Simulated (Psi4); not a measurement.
Intended: CH3, charge +1, singlet, geometry from GFN2-xTB (a state made from the parent by changing its charge), HF/cc-pVDZ (Psi4).

Here is a job for Psi4.
```
memory 2 GB

molecule {
1 1
  C     0.00000000    0.00000000    0.00000000
  H    -0.02919909    1.10223453   -0.00753304
  H     0.96917603   -0.52580274    0.00772045
  H    -0.93997694   -0.57643180   -0.00018741
}

set basis cc-pvdz
set max_iter df

energy('scf')
print_variables()
```

The log (banner, timings and long lists left out):

```
Error: option MAX_ITER is not contained in the list of available options.

Error: option MAX_ITER is not contained in the list of available options.

Did you mean? MAXITER

Did you mean? MAXITER

Traceback (most recent call last):
  File "psi4", line 375, in <module>
  File "<string>", line 24, in <module>

RuntimeError:
Fatal Error: MAX_ITER is not a valid option.
The most recent 5 function calls were:

psi::PsiException::PsiException(std::__cxx11::basic_string<char, std::char_traits<char>, std::allocator<char> >, char const*, int)

Printing out the relevant lines from the Psithon --> Python processed input file:
      H     0.96917603   -0.52580274    0.00772045
      H    -0.93997694   -0.57643180   -0.00018741
    """)
    core.IO.set_default_namespace("")
    core.set_global_option("BASIS", "cc-pvdz")
--> core.set_global_option("MAX_ITER", "df")
    energy('scf')
    print_variables()

!----------------------------------------------------------------------------------!
!                                                                                  !
! Fatal Error: MAX_ITER is not a valid option.                                     !
! The most recent 5 function calls were:                                           !
! psi::PsiException::PsiException(std::__cxx11::basic_string<char,                 !
!     std::char_traits<char>, std::allocator<char> >, char const*, int)            !
!                                                                                  !
!----------------------------------------------------------------------------------!
```

Problem. What went wrong, and how is it mended?

Solution. An option was typed that Psi4 doesn't have. The program stops before any SCF cycle: `Fatal Error: MAX_ITER is not a valid option.`. Mend: drop it, or use the name from the manual with a value that fits.
```diff
 set basis cc-pvdz
-set max_iter df
```
The mended run converges to -39.23539 Eh.
